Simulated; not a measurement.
## 1,2-elimination

Start structure (C2H7BO, closed shell), relaxed at PBE0-D4/def2-TZVP:

B1  (-0.979, -0.349, 0.331)
O2  (0.093, -1.115, 0.624)
C3  (1.412, -0.759, 0.261)
C4  (-0.929, 1.010, -0.446)
H5  (-1.357, 0.854, -1.445)
H6  (-2.026, -0.808, 0.704)
H7  (1.734, 0.149, 0.778)
H8  (1.501, -0.602, -0.818)
H9  (2.068, -1.580, 0.552)
H10  (0.062, 1.450, -0.576)
H11  (-1.579, 1.748, 0.034)
(Å)

The step: C₂H₇BO ([CH3][BH][O][CH3]) → CH₃B ([BH][CH2]) + CH₄O ([CH3][OH]) (still joined by a long B–O bond); bonds formed: O2–H5; bonds broken: C4–H5; bonds weakened to dative contacts: B1–O2. Program: an electronic-structure code. Basis: def2-TZVPP and def2-QZVPP. Cores are frozen in the correlated methods. Extrapolation: Hartree–Fock as exp(−7.88 √X), correlation as X^−2.97. Energies below are by CCSD(T) at an estimated basis limit (MP2 extrapolated from triple and quadruple zeta, plus CCSD(T) − MP2 in triple zeta).

**Question.** What are the electronic barrier and the energy of the step, from the start structure to the end structure? (An estimate is asked for; the value comes from the calculation.)

**Answer.** Computed: Barrier 78.42 kcal/mol; step energy 60.24 kcal/mol (uphill); reverse barrier, their difference, 18.18 kcal/mol. Barrier and step energy count from the start structure, the reverse barrier from the end structure.

The saddle point: One imaginary mode of 1508i cm⁻¹.
```
 pair  start (Å)  saddle (Å)  end (Å)
O2–H5       3.20        1.18     0.97
B1–O2       1.35        1.54     1.58
C4–H5       1.10        1.55     2.44
```

Zero-point energy (harmonic, PBE0-D4): ZPE is 57.71 kcal/mol at the start and 54.20 kcal/mol at the saddle, so the barrier goes from 78.42 to 74.91 kcal/mol.

The T1 diagnostic stays at or below 0.014.

Labels in which every atom is bracketed show which atoms are joined, not bond orders.

For scale, one of the runs: CCSD(T)/def2-TZVPP, 222 basis functions, launched by `dft run in.yaml --threads 4 --pin off --events-out ev --progress --plain --max-ram 9574MiB`. Time: 61 s of wall clock on 4 CPU threads of an Arm Neoverse V1; the host was shared. Peak host memory: 3.7 GiB.
